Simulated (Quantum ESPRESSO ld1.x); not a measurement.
One sound ld1.x (Quantum ESPRESSO 7.5) input for the selenium ion Se+ gives E = -2429.729 hartree in 40 iterations:

```
 &input
    zed=34.0,
    iswitch=1,
    rel=2,
    dft='PBE',
    config='[Ar] 3d10 4s2 4p3',
    lsmall=.true.,
    prefix='ld1',
    max_out_wfc=37,
    file_charge='ld1.rho',
 /
```

Changed or added lines, one case at a time, and what came of them:

- dft='PBE0': silently wrong. The run ends normally but computes no exact exchange: ld1.x 7.5 accepts the name and uses a semilocal functional in its place (index line 6 4 8 4 0 0 0). The numbers are not those of the hybrid.
- tr2=1e-3: inaccurate. The cycle stops early, after 7 iterations, and the energy is off by -0.1596 hartree against the sound run.
- config='[Ar] 3d10 4s2 4p3 8s1': refused. The program stops in el_config with "wrong main quantum number": the config string takes n from 1 to 7 alone.
- atom='Se': harmless. atom and zed name the same element, and the result equals that of the sound run.
- config='[Ar] 3d10 4s2 4p3 5s4': refused. The program stops in el_config with "wrong occupancy:4": an s shell holds at most 2 electrons.
- xmin=-2.0: silently wrong. The mesh starts too far from the nucleus; the run ends without a warning, but the energy is off by +9770 hartree against the default mesh.
- config='[Cd] 3d10 4s2 4p3': refused. The program stops in el_config with "wrong core: Cd": the cores known are He, Ne, Ar, Kr, Xe, Hg and Rn.
